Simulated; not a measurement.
Start from `[BH2][GeH]([CH3])[CH3]` and change one atom or group to get `[CH3][GeH]([CH3])[CH3]`.

PBE0-D4/def2-TZVP geometries, multiplicity 1.

Scalar relativity is left out up to krypton.

```tsv
property	`[BH2][GeH]([CH3])[CH3]`
LUMO energy (B3LYP/def2-TZVPP) / eV	-2.39
HOMO energy (PBE/def2-TZVPP) / eV	-6.55
HOMO energy (B3LYP/def2-TZVPP) / eV	-7.55
HOMO–LUMO gap (PBE/def2-TZVPP) / eV	3.38
size of the dipole moment (B3LYP/def2-TZVPP) / D	0.57
LUMO energy (PBE/def2-TZVPP) / eV	-3.17
```

Problem. Give the same properties after the change, and the shifts. (Estimate.)

Solution. The program gave:
```json
{"property": "LUMO energy (B3LYP/def2-TZVPP) / eV", "`[CH3][GeH]([CH3])[CH3]`": "0.75", "shift": "3.14"}
{"property": "HOMO energy (PBE/def2-TZVPP) / eV", "`[CH3][GeH]([CH3])[CH3]`": "-7.03", "shift": "-0.48"}
{"property": "HOMO energy (B3LYP/def2-TZVPP) / eV", "`[CH3][GeH]([CH3])[CH3]`": "-8.05", "shift": "-0.50"}
{"property": "HOMO–LUMO gap (PBE/def2-TZVPP) / eV", "`[CH3][GeH]([CH3])[CH3]`": "7.36", "shift": "3.98"}
{"property": "size of the dipole moment (B3LYP/def2-TZVPP) / D", "`[CH3][GeH]([CH3])[CH3]`": "0.51", "shift": "-0.06"}
{"property": "LUMO energy (PBE/def2-TZVPP) / eV", "`[CH3][GeH]([CH3])[CH3]`": "0.33", "shift": "3.50"}
```

With PBE0 the HOMO falls by 0.54 eV and the LUMO rises by 3.27 eV, so the gap widens by about 3.81 eV. PBE moves the HOMO by -0.48 eV and ωB97M-V by -0.59 eV. Dipoles are sizes alone; their direction can turn.

B3LYP here is the variant with VWN-RPA as its local correlation; programs differ in this.

Positive LUMOs are unbound, so they and the gaps depend on the basis.

Wall times of runs on species here (13 to 14 atoms): PBE0-D4/def2-TZVPP single point (2 runs), 2.6 to 2.9 s each; B97M-V/def2-TZVPP single point, 6.5 s; wB97M-V/def2-TZVPP single point (2 runs), 10 to 11 s each; PBE0-D4/def2-TZVP relaxation (2 runs), 10 to 19 s each; PBE0-D4/def2-TZVP vibrational analysis, 2.5 min. They ran on 4 threads of Arm Neoverse V2 or Intel Xeon Platinum 8488C. The hosts were shared, so the times are rough. The program was a development build.
